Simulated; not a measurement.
The numbers below are computed, except where a source is named.
Species: Lu+. Configuration: [Xe] 4f14 6s2. Level of theory: non-relativistic Kohn-Sham, PBE, spin-polarised, spherical densities, point nucleus; relativity is left out, which matters for an element this heavy (a radial shooting solver on a logarithmic mesh with Libxc functionals).

Unscreened Slater integrals over Kohn-Sham orbitals (hartree). They are taken over the spin-up orbitals.

\begin{tabular}{lr}
integral & value \\ \hline
F0(6s,6s) & 0.25769 \\
F0(6s,4f) & 0.33773 \\
G3(6s,4f) & 0.0097567 \\
F0(6s,5p) & 0.32051 \\
G1(6s,5p) & 0.022462 \\
F0(4f,4f) & 1.3508 \\
F2(4f,4f) & 0.63850 \\
F4(4f,4f) & 0.39995 \\
F6(4f,4f) & 0.28756 \\
F0(4f,5p) & 0.77103 \\
F2(4f,5p) & 0.24068 \\
G2(4f,5p) & 0.11251 \\
G4(4f,5p) & 0.088540 \\
F0(5p,5p) & 0.62968 \\
F2(5p,5p) & 0.33904 \\
\end{tabular}

Time and hardware: the calculation behind this took 0.42 s of wall time on one thread (processor not recorded).
